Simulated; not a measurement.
All-electron atom: Am III in [Xe] 4f14 5d10 5f7 6s1 6p6 7s1 (not the ground configuration).

Calculated with a radial shooting solver on a logarithmic mesh with Libxc functionals: scalar-relativistic Kohn-Sham, PBEsol, spin-polarised, spherical densities, finite nucleus; open shells are filled with parallel spins first (spin-orbit coupling, left out, can overturn this in heavy ions); Fermi nuclear charge, rms radius 5.9048 fm.

Energy parts (hartree):
part                       energy
total                 -30356.6625
kinetic                36140.3664
electron-nucleus      -77197.4840
Hartree                11193.2320
exchange-correlation    -492.7769

Orbitals (lengths in bohr, moments of r in powers of bohr; <r^-3> diverges for s and p1/2; r(90%) holds 90 % of the orbital's charge):
orbital  occ.  eigenvalue (hartree)  r(90%)   <1/r>  <r^-3>      <r^2>
1s up       1             -4607.595  0.0242   129.9       -  0.0002391
1s down     1             -4607.592  0.0242   129.9       -  0.0002391
2s up       1             -872.8610  0.0854   30.66       -   0.003555
2s down     1             -872.8581  0.0854   30.66       -   0.003555
2p up       3             -717.5446  0.0840   25.17   54480   0.003232
2p down     3             -717.5418  0.0840   25.17   54480   0.003232
3s up       1             -223.1573   0.207   11.27       -    0.02277
3s down     1             -223.1275   0.207   11.27       -    0.02277
3p up       3             -180.3545   0.218   9.736   13380    0.02472
3p down     3             -180.3236   0.218   9.737   13380    0.02471
3d up       5             -144.8876   0.206   8.999    1444    0.02064
3d down     5             -144.8628   0.206   9.000    1444    0.02063
4s up       1             -58.38471   0.435   4.931       -     0.1044
4s down     1             -58.36291   0.435   4.930       -     0.1044
4p up       3             -44.41132   0.475   4.304    3580     0.1228
4p down     3             -44.39170   0.475   4.303    3579     0.1228
4d up       5             -30.93879   0.503   3.887   354.3     0.1334
4d down     5             -30.91714   0.503   3.887   354.3     0.1334
4f up       7             -16.89029   0.515   3.548   80.31     0.1301
4f down     7             -16.85917   0.515   3.548   80.31     0.1299
5s up       1             -13.67265   0.884   2.246       -     0.4395
5s down     1             -13.57634   0.881   2.255       -     0.4369
5p up       3              -9.28914    1.01   1.928   875.6     0.5622
5p down     3              -9.16438    1.00   1.937   885.8     0.5577
5d up       5              -4.83554    1.20   1.606   71.27     0.7743
5d down     5              -4.67928    1.19   1.617   72.52     0.7664
5f up       7              -0.83157    2.00   1.055   7.726      1.911
5f down     0              -0.66020    2.11   1.037   7.548      2.078
6s up       1              -2.60776    1.94  0.9658       -      2.091
6s down     0              -2.42889    1.97  0.9532       -      2.141
6p up       3              -1.54245    2.42  0.7683   145.5      3.178
6p down     3              -1.40199    2.48  0.7479   135.0      3.323
7s up       1              -0.62830    4.62  0.3869       -      11.79
7s down     0              -0.56184    4.72  0.3784       -      12.33

The highest occupied level is 7s up at -17.097 eV. The configuration is held as typed, so some empty levels lie below it. The spin density at the nucleus is 2217 e/bohr^3 (1s 6, 2s -1, 3s -18, 4s 17, 5s -77, 6s 1980, 7s 310). The electron density at the nucleus is 8.738e+06 e/bohr^3 (large components only). Summed over all electrons, <r^2> = 63.23 bohr^2, which gives a Langevin (diamagnetic) susceptibility term of -50.1 x 10^-6 cm^3/mol. The density falls to 0.001 e/bohr^3 at r = 4.25 bohr.

The calculation behind this needed 0.44 s on one thread (processor not recorded).
